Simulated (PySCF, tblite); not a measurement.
Isomers of C6H11NO2. Computed with GFN2-xTB (tblite): harmonic, unscaled wavenumbers at the GFN2-xTB geometry, gas phase. The method is semi-empirical: single wavenumbers can be off by several per cent or more. One conformer each.

Electronic energies: PBE0/pcSseg-1 single points on the GFN2-xTB geometries (PySCF, gas phase).

```json
{"SMILES": "C[C@@H](CN)CC(=O)C=O", "electronic energy, lowest = 0 (kcal/mol)": "0.0"}
{"SMILES": "CCOC/N=C\\C(C)=O", "electronic energy, lowest = 0 (kcal/mol)": "14.4"}
{"SMILES": "COC[C@@H](CC#N)OC", "electronic energy, lowest = 0 (kcal/mol)": "20.6"}
{"SMILES": "C=CCNC(=O)COC", "electronic energy, lowest = 0 (kcal/mol)": "2.2"}
```

How do GFN2-xTB zero-point energies change the relative energies?

| SMILES | ZPE (kcal/mol) | of it from modes above 1550 cm⁻¹ | electronic (kcal/mol) | with ZPE, lowest = 0 (kcal/mol) | lowest mode (cm⁻¹) | rings |
| --- | --- | --- | --- | --- | --- | --- |
| C[C@@H](CN)CC(=O)C=O | 104.3 | 52.9 | 0.0 | 0.0 | 80 | 0 |
| C=CCNC(=O)COC | 102.5 | 52.6 | 2.2 | 0.4 | 39 | 0 |
| CCOC/N=C\C(C)=O | 102.2 | 51.9 | 14.4 | 12.3 | 47 | 0 |
| COC[C@@H](CC#N)OC | 102.3 | 49.6 | 20.6 | 18.6 | 37 | 0 |

The zero-point energies span 2.1 kcal/mol, from `CCOC/N=C\C(C)=O` to `C[C@@H](CN)CC(=O)C=O`. The order is unchanged.

And how do the electronic energies of GFN2-xTB itself compare?

`C[C@@H](CN)CC(=O)C=O` 7.5; `C=CCNC(=O)COC` 0.0; `CCOC/N=C\C(C)=O` 6.1; `COC[C@@H](CC#N)OC` 14.4 kcal/mol, lowest = 0. Against the energies above, taken from the same isomer `C[C@@H](CN)CC(=O)C=O`, the largest difference is 15.8 kcal/mol.

What do entropy and thermal enthalpy add at 298.15 K and 1 bar (rigid rotor, harmonic oscillator, one conformer each)?

```csv
SMILES,point group,symmetry number,S (cal/(mol K)),H − H(0) (kcal/mol),ZPE + H − H(0) − TS (kcal/mol)
C[C@@H](CN)CC(=O)C=O,C1,1,94.4,6.65,82.7
C=CCNC(=O)COC,C1,1,104.4,7.38,78.8
CCOC/N=C\C(C)=O,C1,1,103.2,7.45,78.8
COC[C@@H](CC#N)OC,C1,1,104.7,7.51,78.6
```

Wall time of the runs with 20 atoms in the input, where recorded: PBE0/pcSseg-1 NMR shielding in PySCF (4 runs), 38 to 73 s each. They ran on one thread of Arm Neoverse N1 or Arm Neoverse V2 (where recorded). The times give a sense of scale. Some hosts were shared with other jobs, which can slow a run.
